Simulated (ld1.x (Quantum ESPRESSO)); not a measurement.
**cobalt: excitation energies, all-electron against TM semilocal**

```json
{
 "Element": "cobalt (Co)",
 "Generator": "ld1.x (Quantum ESPRESSO) 7.5",
 "Type": "norm-conserving Troullier–Martins (semilocal form)",
 "Functional": "PBE",
 "Relativity": "scalar-relativistic",
 "Frozen core": "[Ne]",
 "Valence charge": "17",
 "Reference configuration": "3s2 3p6 3d7 4s2 4p0",
 "Partial waves": "3s (bound): rc 0.70 bohr; 3p (bound): rc 0.95 bohr; 3d (bound): rc 0.90 bohr; 4f channel at 0.2 Ry: rc 0.80 bohr",
 "Local potential": "the f channel",
 "Core correction": "none"
}
```

Occupied shells without a wave of their own: 4s. They enter only through the test configuration that unscreens the potential.

Energies are relative to the spin-unpolarised reference configuration 3s2 3p6 3d7 4s2 4p0; without spin polarisation the order of configurations can differ from experiment.

```csv
valence configuration,charge,ΔE all-electron (eV),error AE − PS (meV)
3s2 3p6 3d7 4s1 4p0,+1,9.030,-57
3s2 3p6 3d7 4s0 4p0,+2,25.816,-147
3s2 3p6 3d6 4s0 4p0,+3,61.686,-228
3s2 3p6 3d7 4s0 4p2,0,8.979,-73
3s2 3p6 3d7 4s1.5 4p0,+0.5,3.602,-25
3s2 3p6 3d6 4s2 4p1,0,9.660,+24
3s2 3p5 3d7 4s2 4p0,+1,73.523,0.0
```

Levels in the configuration 3s2 3p6 3d7 4s1 4p0:

| level | all-electron (eV) | pseudo (eV) |
| --- | --- | --- |
| 3s | -111.225 | -111.259 |
| 3p | -74.471 | -74.501 |
| 3d | -16.959 | -16.990 |
| 4s | -12.763 | -12.834 |

The 4s level has no wave, so the channel is fitted at the deeper level alone: the likely source of the large errors.

Timing: the run behind this took 1.5 s on one thread (processor not recorded).
